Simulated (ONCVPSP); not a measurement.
mercury (Hg) ONCV: all-electron and pseudo phase curves

```
Element                 : Hg
Generator               : ONCVPSP 4.0.1
Type                    : optimised norm-conserving Vanderbilt (ONCV)
Functional              : PBEsol
Relativity              : scalar-relativistic
Frozen core             : [Kr] 4d10 4f14
Valence charge          : 20
Reference configuration : 5s2 5p6 5d10 6s1.5 (charge +0.5)
Partial waves           : 5s+6s: rc 1.60 bohr, ncon 4, nbas 8, qcut 6.3 1/bohr, 3 projectors, debl 3.3 Ha; 5p: rc 1.20 bohr, ncon 3, nbas 6, qcut 6.1 1/bohr, 2 projectors, debl 2.3 Ha; 5d: rc 1.40 bohr, ncon 4, nbas 9, qcut 6.9 1/bohr, 2 projectors, debl 2.5 Ha; f scattering state at 0.17 Ha: rc 1.55 bohr, ncon 4, nbas 8, qcut 7.8 1/bohr, 2 projectors, debl 2.9 Ha
Local potential         : polynomial inside 0.90 bohr (lpopt 4, dvloc0 4 Ha)
Core correction         : Teter function, fcfact 4.5, rcfact 1.05
```

In the p channel the program set the typed energies aside and used -2.607, 0.250 Ha.

The phase is arctan(r·R′/R) of the radial function R(r), unwrapped; energies in Ha, scanned from -6 to 5 Ha. A pole is an energy at which the radial function vanishes at the test radius. The pseudo phase is shifted by a multiple of π to meet the all-electron one at the reference energy, and phase errors are pseudo minus all-electron; the curves can meet again beyond the range given. Levels narrower than the energy grid can be missing from the lists of poles.

| channel | radius (bohr) | reference energy (Ha) | poles, all-electron | poles, pseudo | unbroken range about the reference energy with phases within 0.05 rad | phase error 1 Ha above the reference energy (rad) |
| --- | --- | --- | --- | --- | --- | --- |
| s | 1.62 | -0.39 | -4.25 | -4.25 | the whole range | +0.000 |
| p | 1.22 | -2.61 | 0.49 | 0.49 | the whole range | +0.000 |
| d | 1.42 | -0.52 | 2.03 | 2.03 | the whole range | -0.000 |
| f | 1.57 | 0.17 | -3.66, 4.64 | 4.62 | above -3.5 | -0.002 |

Phases in the f channel:

| E (Ha) | all-electron | pseudo |
| --- | --- | --- |
| -5.96 | 1.357 | -1.778 |
| -5.40 | 1.345 | -1.788 |
| -4.84 | 1.328 | -1.801 |
| -4.28 | 1.303 | -1.817 |
| -3.72 | 0.431 | -1.835 |
| -3.16 | -1.840 | -1.858 |
| -2.60 | -1.879 | -1.887 |
| -2.04 | -1.920 | -1.924 |
| -1.48 | -1.975 | -1.977 |
| -0.92 | -2.053 | -2.054 |
| -0.36 | -2.179 | -2.179 |
| 0.20 | -2.408 | -2.408 |
| 0.76 | -2.870 | -2.870 |
| 1.32 | -3.583 | -3.585 |
| 1.88 | -4.102 | -4.103 |
| 2.44 | -4.362 | -4.362 |
| 3.00 | -4.505 | -4.505 |
| 3.56 | -4.596 | -4.596 |
| 4.12 | -4.662 | -4.663 |
| 4.68 | -4.716 | -4.719 |

Timing: the ONCVPSP run behind this took 6.3 s on one thread (processor not recorded).
